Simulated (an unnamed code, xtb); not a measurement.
System: sum formula FeBrCl, charge 0, multiplicity 5. The spin state was set by rule; other spins were not relaxed. SMILES: [Cl][Fe][Br]

Atoms: Fe1, Cl2, Br3. Bonds: Fe1-Cl2, Fe1-Br3.

Optimised bond lengths (Å) and angles (degrees) at several levels: GFN-FF with xtb; GFN2-xTB with xtb; B3LYP-D3(BJ)/def2-TZVP with the unnamed code. The B3LYP-D3(BJ) run started from the bent GFN2-xTB structure and became linear. The GFN-FF run started from that linear structure and kept its symmetry, with no frequency check, so its angle is not an independent prediction.

```tsv
coordinate	GFN-FF	GFN2-xTB	B3LYP-D3(BJ)/def2-TZVP
Fe1-Cl2	2.068	2.028	2.144
Fe1-Br3	2.196	2.188	2.292
Cl2-Fe1-Br3	180.0	125.7	180.0
```
